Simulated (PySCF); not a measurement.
# Ionisation energy along the 17-electron series

Calculated with PySCF 2.14 and a two-component X2C-1e Hamiltonian (Gaussian nucleus, no Breit or QED terms), each ion in its own even-tempered basis scaled to its charge; GMP2 freezes 1s2 and drops the highest virtual spinors. Values in eV. NIST values: (m) measured, (s) semi-empirical, (t) theoretical.

| ion | configuration | GHF (spin-free) | GMP2 (spin-free) | GHF (screened spin-orbit) | GMP2 (screened spin-orbit) | NIST |
| --- | --- | --- | --- | --- | --- | --- |
| Po⁶⁷⁺ | [Ne] 3s2 3p5 | 8131.8 | 8133.0 | 7951.7 | 7952.9 | 7950 ± 40 (t) |
| At⁶⁸⁺ | [Ne] 3s2 3p5 | 8370.8 | 8372.0 | 8180.6 | 8181.9 | 8180 ± 50 (t) |
| Rn⁶⁹⁺ | [Ne] 3s2 3p5 | 8613.7 | 8615.0 | 8413.0 | 8414.3 | 8410 ± 50 (t) |

Between Z = 84 and Z = 86 the GMP2 (screened spin-orbit) value grows as Z to the power 2.40.
